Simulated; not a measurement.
One geometry of [Fe(1,2-C2B9H11)2]2- (C₄H₂₂B₁₈Fe²⁻), several levels of theory.

```yaml
crystal:
  periodic: [false, false, false]
  atoms:
    - {symbol: B, position_ang: [1.502454, 0.203868, 1.444183]}
    - {symbol: B, position_ang: [0.007332, -0.014457, 3.926290]}
    - {symbol: B, position_ang: [1.062537, 1.051405, 2.968838]}
    - {symbol: B, position_ang: [-0.682108, 1.306189, 2.974531]}
    - {symbol: B, position_ang: [-0.212011, -1.521690, 2.992145]}
    - {symbol: B, position_ang: [-1.471810, -0.270302, 2.971017]}
    - {symbol: B, position_ang: [0.727873, -1.400073, 1.458445]}
    - {symbol: B, position_ang: [-1.030465, -1.116847, 1.445931]}
    - {symbol: B, position_ang: [1.367434, -0.697992, 2.990789]}
    - {symbol: B, position_ang: [1.026499, 1.118807, -1.443783]}
    - {symbol: B, position_ang: [-0.002397, 0.012870, -3.926122]}
    - {symbol: B, position_ang: [1.473393, 0.270694, -2.965953]}
    - {symbol: B, position_ang: [0.684855, -1.306376, -2.970540]}
    - {symbol: B, position_ang: [-1.366281, 0.696549, -2.996197]}
    - {symbol: B, position_ang: [-1.060070, -1.052565, -2.971041]}
    - {symbol: B, position_ang: [-0.732002, 1.400350, -1.462057]}
    - {symbol: B, position_ang: [-1.505218, -0.203777, -1.448446]}
    - {symbol: B, position_ang: [0.212657, 1.521256, -2.993022]}
    - {symbol: C, position_ang: [-1.214571, 0.574272, 1.510202]}
    - {symbol: C, position_ang: [0.221059, 1.323074, 1.509237]}
    - {symbol: C, position_ang: [-0.223098, -1.322417, -1.508543]}
    - {symbol: C, position_ang: [1.212415, -0.572731, -1.505945]}
    - {symbol: Fe, position_ang: [-0.002590, 0.000833, 0.000072]}
    - {symbol: H, position_ang: [-2.071755, 1.116034, 1.104445]}
    - {symbol: H, position_ang: [2.588511, 0.523592, 1.016417]}
    - {symbol: H, position_ang: [-0.021832, 0.042929, 5.137228]}
    - {symbol: H, position_ang: [1.763622, 1.932990, 3.409604]}
    - {symbol: H, position_ang: [-1.213768, 2.326460, 3.338660]}
    - {symbol: H, position_ang: [-0.408711, -2.578802, 3.556696]}
    - {symbol: H, position_ang: [0.267007, 2.335829, 1.102876]}
    - {symbol: H, position_ang: [-2.595356, -0.340193, 3.413490]}
    - {symbol: H, position_ang: [1.257758, -2.416420, 1.037691]}
    - {symbol: H, position_ang: [-1.915031, -1.824406, 1.019702]}
    - {symbol: H, position_ang: [2.347611, -1.141505, 3.554160]}
    - {symbol: H, position_ang: [-0.269665, -2.334784, -1.101302]}
    - {symbol: H, position_ang: [1.909111, 1.827564, -1.015546]}
    - {symbol: H, position_ang: [0.030230, -0.045486, -5.136908]}
    - {symbol: H, position_ang: [2.598482, 0.340956, -3.404364]}
    - {symbol: H, position_ang: [1.218563, -2.326628, -3.331698]}
    - {symbol: H, position_ang: [-2.344663, 1.138751, -3.563858]}
    - {symbol: H, position_ang: [2.068731, -1.113490, -1.097044]}
    - {symbol: H, position_ang: [-1.759014, -1.935129, -3.413267]}
    - {symbol: H, position_ang: [-1.263714, 2.417169, -1.044878]}
    - {symbol: H, position_ang: [-2.592376, -0.524288, -1.024029]}
    - {symbol: H, position_ang: [0.410371, 2.577904, -3.558143]}
basis:
  gaussian: {orbitals: def2-SVP, fitting: {mean_field: def2-universal-jkfit}, initial_orbitals: start.molden}
total_charge: -2
hamiltonian: {xc: pbe, dispersion: d4}
scf: {omitted_lower_state_checks: [starts]}
output: {orbitals: {seedname: orbitals}}
```

The file start.molden holds the orbitals of an earlier run on this structure, at another level or in another basis.

```sh
$ dft run in.yaml --threads 2 --pin off --events-out ev --progress --plain --max-ram 22528MiB --backend cuda --devices 0, --max-vram 18GiB
```

Output, abridged:

```
Functional definition: PBE
2310 factors; integrals over basis functions are off by at most 2.1e-1 eV
mean field evaluation 1: about -51030.7798 eV, gradient 1.5e1 eV
mean field evaluation 2: about -51031.5228 eV, gradient 6.9e-1 eV
mean field evaluation 4: about -51031.5287 eV, gradient 1.8e-1 eV
mean field evaluation 8: about -51031.5288 eV, gradient 1.6e-5 eV
mean field -51031.52879327 eV, -1875.3740927400 hartree, gradient 1.6e-5 eV, S^2 0.000000; 0 other end points of the search recorded, 0 dependent functions left out
reference -51031.52888521 eV, -1875.3740961188 hartree; 82, 82 occupied and 367, 367 virtual orbitals, 2310 factors
Total energy: -51034.19068941 eV, -1875.4719156189 hartree
Checks for a lower state left out: starts
```

It took 3.5 s on 2 threads of AMD EPYC 7R13 on a shared host and a share (18 GiB) of an NVIDIA H100 80GB HBM3, peak host memory 0.86 GiB.

The first input with `gaussian: {orbitals: def2-SVP, initial_orbitals: start.molden}`, `correlation: {method: mp2}` and without the key `hamiltonian` (abridged; 6 s):

```
Functional definition: HF
mean field -50895.11461919 eV, -1870.3609643073 hartree, gradient 3.0e-6 eV, S^2 0.000000; unrestricted orbitals would lower it
27 core orbitals not correlated: weight in the atoms' cores, before any rotation towards them, 1.000 or more for the frozen orbitals, at most 0.000 for the correlated occupied ones
second order -80.25857096 eV of doubles, -0.00000000 eV of singles
Total energy: -50975.37319014 eV, -1873.3104123888 hartree
Checks for a lower state left out: starts
```

As the first input, with `gaussian: {orbitals: def2-TZVP, fitting: {mean_field: def2-universal-jkfit}, initial_orbitals: start.molden}`, `hamiltonian: {xc: r2scan, dispersion: d4}` (abridged; 8 s):

```
Functional definition: r2SCAN
mean field -51074.35222492 eV, -1876.9478248264 hartree, gradient 1.6e-5 eV, S^2 0.000000
Total energy: -51075.08262876 eV, -1876.9746666726 hartree
Checks for a lower state left out: starts
```

Geometry: r2SCAN-D4/def2-SVP.

Correlated methods freeze 27 core orbitals; core or outer-core shells of Fe are correlated, in sets that lack core-valence functions. Single mean-field runs in def2-SVP, def2-TZVP are fitted with def2-universal-jkfit. A multiply charged anion in the gas phase is held together partly by the finite basis. The restricted singlet is unstable towards broken spin symmetry in Hartree–Fock (as tested in another run); at PBE-D4/def2-SVP, r2SCAN-D4/def2-TZVP this wasn't settled. At PBE-D4/def2-SVP, r2SCAN-D4/def2-TZVP the highest occupied level of the charge -2 singlet lies above zero (up to 2.19 eV). The electron is either unbound and held by the finite basis, or the level is raised by self-interaction error. At MP2/def2-SVP the restricted singlet (for correlated methods, its reference) is unstable: a solution with broken spin symmetry lies lower. Another isomer (singlet) lies 1.17 eV lower at PBE0-D4/def2-TZVP; other spin states weren't run for this one.
